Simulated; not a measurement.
Reaction (redistribution): `C=C[SiH2]N[SiH3]` + `B[CH2][GaH2]` → `B[SiH2]N[SiH3]` + `C=C[CH2][GaH2]`

Isolated molecules relaxed with PBE0-D4/def2-TZVP; ΔE leaves out vibrations. CBS: MP2 limit from def2 TZ/QZ plus the TZ coupled-cluster correction, frozen cores. Functionals use def2-TZVPP. For Ga outer-core shells are correlated without core-valence functions, which leaves a few kJ/mol of doubt a bond. Scalar relativity is left out up to krypton. Each species was taken in one conformer, which may not be the lowest.

`C=C[SiH2]N[SiH3]`:

Cartesian coordinates in Å:
```
C 2.420 -0.990 -1.345
C 1.531 -0.967 -0.355
Si -0.229 -0.432 -0.615
N -0.639 0.928 0.368
Si -1.945 1.124 1.478
H 2.149 -0.696 -2.357
H 3.450 -1.303 -1.198
H 1.857 -1.268 0.639
H -1.186 -1.505 -0.240
H -0.358 -0.137 -2.071
H -0.033 1.730 0.262
H -2.670 -0.168 1.549
H -1.454 1.493 2.835
H -2.891 2.193 1.052
```

`B[CH2][GaH2]`:

Cartesian coordinates in Å:
```
B 0.872 0.080 -1.073
C 0.584 -0.515 0.288
Ga -1.189 0.325 0.733
H 0.406 -0.409 -2.065
H 1.492 1.103 -1.179
H 0.313 -1.576 0.301
H 1.232 -0.230 1.117
H -2.488 -0.228 0.054
H -1.222 1.449 1.824
```

`B[SiH2]N[SiH3]`:

Z-matrix (Å, degrees):
```
Si
N 1 1.733
B 1 2.003 2 113.1
H 1 1.490 2 107.6 3 124.8
H 1 1.502 2 113.1 3 -118.8
Si 2 1.725 1 128.4 3 -160.0
H 2 1.010 1 115.0 3 29.2
H 3 1.196 1 119.8 2 167.5
H 3 1.198 1 123.0 2 -15.5
H 6 1.491 2 113.5 1 -97.9
H 6 1.485 2 107.3 1 21.7
H 6 1.488 2 110.2 1 141.7
```

`C=C[CH2][GaH2]`:

Z-matrix (Å, degrees):
```
C
C 1 1.464
Ga 1 2.295 2 60.5
C 1 1.354 2 125.1 3 -66.5
H 1 1.089 2 116.4 3 100.5
H 2 1.087 1 115.6 3 106.3
H 2 1.084 1 115.2 3 -118.7
H 3 1.561 1 104.3 2 119.9
H 3 1.561 1 116.5 2 -96.0
H 4 1.082 1 120.9 2 171.2
H 4 1.085 1 121.6 2 -14.7
```

```
             level  ΔE (kJ/mol)  difference from CCSD(T)/CBS
         revPBE-D4         84.7                         -8.5
           PBE0-D4         87.2                         -6.0
          BHLYP-D4        102.4                          9.2
      CAM-B3LYP-D4        100.7                          7.5
            B2PLYP         99.4                          6.2
          PBE-QIDH         91.5                         -1.7
              PBE0         88.0                         -5.2
             BHLYP        103.9                         10.7
         CAM-B3LYP        101.4                          8.2
       HF/def2-SVP        110.5                         17.3
     CCSD/def2-SVP         96.3                          3.1
     HF/def2-TZVPP        112.3                         19.1
    MP2/def2-TZVPP         95.9                          2.7
SCS-MP2/def2-TZVPP         99.1                          5.9
     HF/def2-QZVPP        113.5                         20.3
    CCSD/CBS(def2)         96.0                          2.8
       CCSD(T)/CBS         93.2                            0
```

(1) What do rigid-rotor, harmonic-oscillator terms from PBE0-D4/def2-TZVP frequencies (298.15 K, 1 bar) make of the CCSD(T)/CBS value? (Best estimate.)

Largest T1 diagnostic among the species: 0.013.

Answers

(1) The program gave: ΔZPE = +0.4 kJ/mol, ΔH = +92.3 kJ/mol, ΔS = -28 J/(mol·K), ΔG = +100.7 kJ/mol. Modes under 50 cm⁻¹ make the entropy rough.

From PBE to PBE0 (25 % exact exchange), in def2-TZVPP and without D4, ΔE moves by +3.5 kJ/mol. Leaving LDA and LC-ωPBE aside and taking each functional with its dispersion term where it has one, the values, not all of them listed here, spread over 19.0 kJ/mol, from PBE-D4 to BHLYP-D4. LDA lies −11.5 kJ/mol from PBE without D4.

CCSD(T)/CBS has its own doubt, a few kJ/mol and more with outer-core shells, so smaller differences from it don't rank the levels.

Wall times of runs on species here (9 to 14 atoms): revPBE-D4/def2-TZVPP single point (4 runs), 1.7 to 2.8 s each; LC-wPBE/def2-TZVPP single point (4 runs), 2.2 to 2.8 s each; PBE0-D4/def2-TZVPP single point (4 runs), 2.4 to 3.3 s each; CCSD(T)/def2-SVP single point (4 runs), 2.9 to 6.5 s each; PBE0-D4/def2-TZVP relaxation (4 runs), 14 to 44 s each; PBE0-D4/def2-TZVP vibrational analysis (4 runs), 85 s to 3.1 min each. They ran on 2 to 4 threads of Arm Neoverse V1 or Arm Neoverse V2 (where recorded). Some hosts were shared, and the program was a development build.
